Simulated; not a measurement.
Spin states of Ta(O)Cl3, started from a rough parent molecule geometry. Each multiplicity (1, 3) was relaxed separately from this start (or a copy with other small noise):

```xyz
5

Ta     0.1081     0.0794    -0.1252
O      1.2333     0.7349    -1.1979
Cl     1.0799    -0.9478     1.6350
Cl    -1.1929    -1.4623    -1.0478
Cl    -1.2283     1.5957     0.7358
```

Charge 0. Energies are electronic, without zero-point terms. Runs at multiplicity 5 are not shown (unconverged, doubtful or too high), so this orders the listed states alone. The multiplicity alone is fixed; the spatial state is the one that the search reached.

Q: What spin state does B3LYP (VWN5)/def2-TZVP with def2 ECPs (unrestricted) prefer here?

A: Singlet < triplet. The singlet lies lowest; the triplet follows 91.3 kcal/mol above it.

| state | ΔE (kcal/mol) | <S²> | point group | bonding | Hessian |
|---|---|---|---|---|---|
| singlet | 0.0 | 0.00 | C3v | same bonds, tetrahedral | minimum |
| triplet | 91.3 | 2.01 | C1 | same bonds, four-coordinate with largest angles of 138° and 130° | minimum |

- singlet: distances Ta1–O2 1.713 Å, Ta1–Cl3 2.301 Å, Ta1–Cl4 2.301 Å, Ta1–Cl5 2.301 Å; angles at Ta1 108, 108, 108, 111, 111, 111°.
- triplet: distances Ta1–O2 1.885 Å, Ta1–Cl3 2.314 Å, Ta1–Cl4 2.298 Å, Ta1–Cl5 2.350 Å; angles at Ta1 78, 101, 103, 109, 130, 138°.

Spin–orbit coupling is left out, which matters for heavy atoms.
